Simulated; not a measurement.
The numbers below are computed, except where a source is named.
Problem. These are the eigenvalues of the occupied orbitals of an atom or ion with whole-number occupations (eV). Code: a radial shooting solver on a logarithmic mesh with Libxc functionals. Model: Dirac Kohn-Sham, relativistic LDA (MacDonald-Vosko exchange, VWN5 correlation), spin-unpolarised, spherical densities, finite nucleus; Fermi nuclear charge, rms radius of each element as measured or else 0.836 A^(1/3) + 0.57 fm.

orbital  eigenvalue
1s1/2     -97308.83
2s1/2     -19571.78
2p1/2     -18933.55
2p3/2     -16369.63
3s1/2     -6476.639
3p1/2     -6191.479
3p3/2     -5595.840
3d3/2     -5137.680
3d5/2     -5010.515
4s1/2     -2992.889
4p1/2     -2867.191
4p3/2     -2673.786
4d3/2     -2476.408

Which element is it, and in what charge state? The configuration may be excited. Open shells, if any, fill j = l - 1/2 first.

Solution. Z = 85, astatine, charge +47: At47+ in [Kr] 4d2. The list shows which subshells hold electrons but not how many an open one holds; the 1s level, -3576 hartree, gives Z - s = 84.6 by -(Z - s)^2/2, which with screening and relativity narrows Z to a few neighbours, and the depths of the outer levels then fix element, charge and occupations together.

Time and hardware: the calculation behind this took 0.07 s of wall time on one thread (processor not recorded).
